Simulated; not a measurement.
Computed with r2SCAN0/cc-pVTZ // B3LYP-D3(BJ)/def2-TZVP.

Input:
```yaml
crystal:
  periodic: [false, false, false]
  atoms:
    - { symbol: C, position_ang: [-0.494792, -0.493804, -0.285999] }
    - { symbol: C, position_ang: [0.312934, 0.489174, 0.243209] }
    - { symbol: S, position_ang: [1.937044, 0.298308, 0.543417] }
    - { symbol: H, position_ang: [-1.545484, -0.289386, -0.451675] }
    - { symbol: H, position_ang: [-0.114941, -1.474246, -0.545602] }
    - { symbol: H, position_ang: [-0.09476, 1.469955, 0.496651] }
basis:
  gaussian: { orbitals: cc-pVTZ }
hamiltonian:
  xc: r2scan0
total_charge: 1
magnetization:
  spin_polarized: true
  initial_magnetization: 2
```

Output:

```
WARN dft: RAYON_NUM_THREADS=2 ignored (pool sized by the plan → 2); use --threads N
Functional definition: r2SCAN0
810 factors; their error is unknown
mean field evaluation 1: about -12933.4950 eV, gradient 5.0e1 eV
mean field evaluation 2: about -12895.0264 eV, gradient 8.8e1 eV
mean field evaluation 4: about -12946.5054 eV, gradient 4.0e0 eV
mean field evaluation 8: about -12946.6176 eV, gradient 1.4e-1 eV
mean field evaluation 16: about -12946.6270 eV, gradient 7.4e-4 eV
mean field -12946.62701970 eV, -475.7797674350 hartree, gradient 5.2e-5 eV, S^2 2.048333; 0 other end points of the search recorded, 0 dependent functions left out
reference -12946.62702741 eV, -475.7797677183 hartree; 16, 14 occupied and 120, 122 virtual orbitals, 810 factors
Total energy: -12946.62702741 eV, -475.7797677183 hartree
```
